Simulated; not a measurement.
Compare A (`Cc1cncc(C)c1`) with its isomer B (`Cc1cccc(C)n1`).

Gas-phase electronic energies from the program, PBE0-D4/def2-TZVP geometries. CCSD(T)/CBS adds triple-zeta CCSD(T) − MP2 to the extrapolated MP2 energy (def2 sets, frozen cores). Functionals use def2-TZVPP. B3LYP here is the variant with VWN-RPA as its local correlation; programs differ in this.

A:

```xyz
17

C    -0.838    2.067   -1.359
C    -0.048    1.024   -0.634
C     1.338    1.107   -0.533
N     2.092    0.216    0.096
C     1.482   -0.816    0.662
C     0.105   -1.019    0.636
C    -0.518   -2.207    1.297
C    -0.656   -0.068   -0.030
H    -1.563    2.547   -0.697
H    -0.187    2.844   -1.763
H    -1.398    1.632   -2.191
H     1.861    1.945   -0.989
H     2.121   -1.534    1.171
H    -1.220   -1.902    2.078
H    -1.075   -2.814    0.579
H     0.239   -2.843    1.757
H    -1.736   -0.180   -0.081
```

B:

```xyz
17

C    -1.988    0.024   -1.698
C    -0.986    0.187   -0.597
C    -1.209    1.079    0.448
C    -0.252    1.195    1.439
C     0.892    0.422    1.361
C     1.041   -0.447    0.285
C     2.259   -1.308    0.151
N     0.117   -0.556   -0.669
H    -2.960   -0.284   -1.303
H    -1.639   -0.729   -2.403
H    -2.139    0.965   -2.234
H    -2.118    1.669    0.477
H    -0.397    1.881    2.266
H     1.663    0.487    2.120
H     2.190   -1.904   -0.757
H     3.167   -0.700    0.107
H     2.360   -1.980    1.008
```

(1) Which is lower in electronic energy at CCSD(T)/CBS, and by how much? (Estimate.)

(2) Give E(B) − E(A) in kJ/mol with B3LYP, B3LYP-D4, r2SCAN-D4, B2PLYP, ωB97M-V, CCSD(T)/def2-SVP, CCSD(T)/def2-TZVPP. (Estimate.)

Largest T1 diagnostic: 0.012.

Answers

(1) Computed: B, by 12.3 kJ/mol.

(2) Computed: B3LYP -12.4, B3LYP-D4 -12.2, r2SCAN-D4 -12.8, B2PLYP -12.0, ωB97M-V -13.4, CCSD(T)/def2-SVP -10.8, CCSD(T)/def2-TZVPP -11.5. None reverses the order clearly.

In def2-TZVPP, CCSD(T) changes the Hartree–Fock value by +5.2 kJ/mol (the triples alone add +0.3 kJ/mol) and MP2 changes it by +8.1 kJ/mol. Leaving LDA and LC-ωPBE aside and taking each functional with its dispersion term where it has one, the values, not all of them listed here, spread over 2.8 kJ/mol, from BHLYP-D4 to revPBE-D4.

Wall times of runs on species here (17 atoms): BHLYP-D4/def2-TZVPP single point (2 runs), 3.1 to 4.3 s each; B97M-V/def2-TZVPP single point (2 runs), 3.8 to 6.5 s each; LC-wPBE/def2-TZVPP single point (2 runs), 4.4 to 7 s each; B3LYP-D4/def2-TZVPP single point (2 runs), 6 s each; wB97M-V/def2-TZVPP single point (2 runs), 6.5 to 12 s each; PBE0-D4/def2-TZVP relaxation (2 runs), 19 to 54 s each. They ran on one NVIDIA H100 GPU, with 2 threads of AMD EPYC 7R13. The hosts and some GPUs were shared, so the times are rough. The program was a development build.
